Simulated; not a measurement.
Problem. Charge is removed step by step from the 6p3/2 level of neutral fermium, starting from [Hg] 5f12 6p(1/2: 2, 3/2: 4) 7s2. Code: a radial shooting solver on a logarithmic mesh with Libxc functionals. Model: Dirac Kohn-Sham, PBE, spin-unpolarised, spherical densities, point nucleus; open shells fill j = l - 1/2 first. At the starting occupation the eigenvalue is -21.665 eV. Estimate the energy to remove one whole electron from this level, the eigenvalue at the end, and how far E(n) bends from a straight line.

Solution. Delta-SCF 26.643 eV; final eigenvalue -31.868 eV; the deviation from the straight line is -1.278 eV at 0.5 electron removed, the largest on the grid computed. Slater's transition state (half an electron removed) gives 26.583 eV. Integrating minus the eigenvalue over the occupation (Janak's theorem) gives 26.643 eV. The mean slope of the eigenvalue, de/dn, is 10.2 eV per electron.

Timing: 9 timed runs behind this took 0.21 to 0.22 s of wall time each (median 0.22 s), on one thread of Arm Neoverse V2. The hosts were shared with other jobs.
